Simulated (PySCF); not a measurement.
Where does 1,1,1,3,3,3-hexafluoro-2-propanol take a proton?

System: 1,1,1,3,3,3-hexafluoro-2-propanol, `OC(C(F)(F)F)C(F)(F)F` (C3H2F6O). Atom numbers as in the mapped SMILES `[OH:1][CH:2]([C:3]([F:4])([F:5])[F:6])[C:7]([F:8])([F:9])[F:10]`.

Computed at ωB97X-D3(BJ)/def2-TZVP // PBE0-D3(BJ)/def2-SVP with PySCF (density fitting, grid level 2). Zero-point and thermal terms (298.15 K, 1 bar) come from unscaled PBE0-D3(BJ)/def2-SVP harmonic frequencies, with soft modes damped to free rotors in the entropy.

| site | product | PA / kJ/mol | GB / kJ/mol |
| --- | --- | --- | --- |
| O1 (hydroxyl oxygen) | `[OH2+]C(C(F)(F)F)C(F)(F)F` | 675 | 643 |

PA is −ΔH and GB is −ΔG of B + H⁺ → BH⁺ in the gas phase. Sites whose products fell apart, merged with another or lost in a GFN2-xTB screen aren't listed.

In THF the product from O1 is solvated 244 kJ/mol more strongly than the parent (electrostatics only).

In diethyl ether the product from O1 is solvated 214 kJ/mol more strongly than the parent (electrostatics only).

Measured values (NIST Chemistry WebBook, evaluated or the median of agreeing entries): proton affinity (−ΔH) 687 kJ/mol (computed 675, difference -12); gas-phase basicity (−ΔG) 656 kJ/mol (computed 643, difference -13).

Structures, frequencies and single points took 25 min of wall time on 1 thread of Arm Neoverse V2 (shared host), launched as `OMP_NUM_THREADS=1 python redox_run.py task.json out`.
